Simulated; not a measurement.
The thorium ion Th2+, 88 electrons, occupied as [Xe] 4f14 5d10 5f1 6s1.75 6p6 6d1 6f0.25 (fractional occupations, a model configuration).

All-electron calculation, scalar-relativistic Kohn-Sham, XLYP, spin-polarised, spherical densities, point nucleus; open shells are filled with parallel spins first (spin-orbit coupling, left out, can overturn this in heavy ions). Program: a radial shooting solver on a logarithmic mesh with Libxc functionals.

Energy parts (eV):
part                       energy
total                  -719713.89
kinetic                 839989.37
electron-nucleus      -1815028.49
Hartree                 267726.27
exchange-correlation    -12401.04

Orbitals (lengths in bohr, moments of r in powers of bohr; r(max) is where P^2 peaks):
[
 {"orbital": "1s up", "occ.": "1", "eigenvalue (eV)": "-110090.5", "r(max)": "0.008436"},
 {"orbital": "1s down", "occ.": "1", "eigenvalue (eV)": "-110090.5", "r(max)": "0.008436"},
 {"orbital": "2s up", "occ.": "1", "eigenvalue (eV)": "-20423.00", "r(max)": "0.04990"},
 {"orbital": "2s down", "occ.": "1", "eigenvalue (eV)": "-20422.98", "r(max)": "0.04990"},
 {"orbital": "2p up", "occ.": "3", "eigenvalue (eV)": "-17083.40", "r(max)": "0.04243"},
 {"orbital": "2p down", "occ.": "3", "eigenvalue (eV)": "-17083.38", "r(max)": "0.04243"},
 {"orbital": "3s up", "occ.": "1", "eigenvalue (eV)": "-5126.051", "r(max)": "0.1411"},
 {"orbital": "3s down", "occ.": "1", "eigenvalue (eV)": "-5125.966", "r(max)": "0.1411"},
 {"orbital": "3p up", "occ.": "3", "eigenvalue (eV)": "-4194.176", "r(max)": "0.1434"},
 {"orbital": "3p down", "occ.": "3", "eigenvalue (eV)": "-4194.087", "r(max)": "0.1434"},
 {"orbital": "3d up", "occ.": "5", "eigenvalue (eV)": "-3360.782", "r(max)": "0.1171"},
 {"orbital": "3d down", "occ.": "5", "eigenvalue (eV)": "-3360.706", "r(max)": "0.1171"},
 {"orbital": "4s up", "occ.": "1", "eigenvalue (eV)": "-1296.322", "r(max)": "0.3147"},
 {"orbital": "4s down", "occ.": "1", "eigenvalue (eV)": "-1296.245", "r(max)": "0.3147"},
 {"orbital": "4p up", "occ.": "3", "eigenvalue (eV)": "-991.8285", "r(max)": "0.3355"},
 {"orbital": "4p down", "occ.": "3", "eigenvalue (eV)": "-991.7592", "r(max)": "0.3355"},
 {"orbital": "4d up", "occ.": "5", "eigenvalue (eV)": "-676.8656", "r(max)": "0.3390"},
 {"orbital": "4d down", "occ.": "5", "eigenvalue (eV)": "-676.7892", "r(max)": "0.3390"},
 {"orbital": "4f up", "occ.": "7", "eigenvalue (eV)": "-339.6157", "r(max)": "0.2962"},
 {"orbital": "4f down", "occ.": "7", "eigenvalue (eV)": "-339.5120", "r(max)": "0.2962"},
 {"orbital": "5s up", "occ.": "1", "eigenvalue (eV)": "-293.7158", "r(max)": "0.6595"},
 {"orbital": "5s down", "occ.": "1", "eigenvalue (eV)": "-293.3902", "r(max)": "0.6593"},
 {"orbital": "5p up", "occ.": "3", "eigenvalue (eV)": "-201.0782", "r(max)": "0.7328"},
 {"orbital": "5p down", "occ.": "3", "eigenvalue (eV)": "-200.6554", "r(max)": "0.7326"},
 {"orbital": "5d up", "occ.": "5", "eigenvalue (eV)": "-101.6982", "r(max)": "0.8354"},
 {"orbital": "5d down", "occ.": "5", "eigenvalue (eV)": "-101.1298", "r(max)": "0.8347"},
 {"orbital": "5f up", "occ.": "1", "eigenvalue (eV)": "-15.6845", "r(max)": "1.169"},
 {"orbital": "5f down", "occ.": "0", "eigenvalue (eV)": "-14.8308", "r(max)": "1.163"},
 {"orbital": "6s up", "occ.": "1", "eigenvalue (eV)": "-58.0624", "r(max)": "1.418"},
 {"orbital": "6s down", "occ.": "0.75", "eigenvalue (eV)": "-57.1113", "r(max)": "1.416"},
 {"orbital": "6p up", "occ.": "3", "eigenvalue (eV)": "-35.8293", "r(max)": "1.689"},
 {"orbital": "6p down", "occ.": "3", "eigenvalue (eV)": "-34.8472", "r(max)": "1.688"},
 {"orbital": "6d up", "occ.": "1", "eigenvalue (eV)": "-15.1787", "r(max)": "2.376"},
 {"orbital": "6d down", "occ.": "0", "eigenvalue (eV)": "-14.4658", "r(max)": "2.401"},
 {"orbital": "6f up", "occ.": "0.25", "eigenvalue (eV)": "-5.0980", "r(max)": "5.905"}
]

The highest occupied level is 6f up at -5.098 eV. The configuration is held as typed, so some empty levels lie below it. Summed over all electrons, <r^2> = 73.86 bohr^2, which gives a Langevin (diamagnetic) susceptibility term of -58.5 x 10^-6 cm^3/mol.

Run on one thread of a shared host, so times are rough (Arm Neoverse N1): 0.51 s of CPU time, 0.51 s wall, 14 iterations on 2587 mesh points.
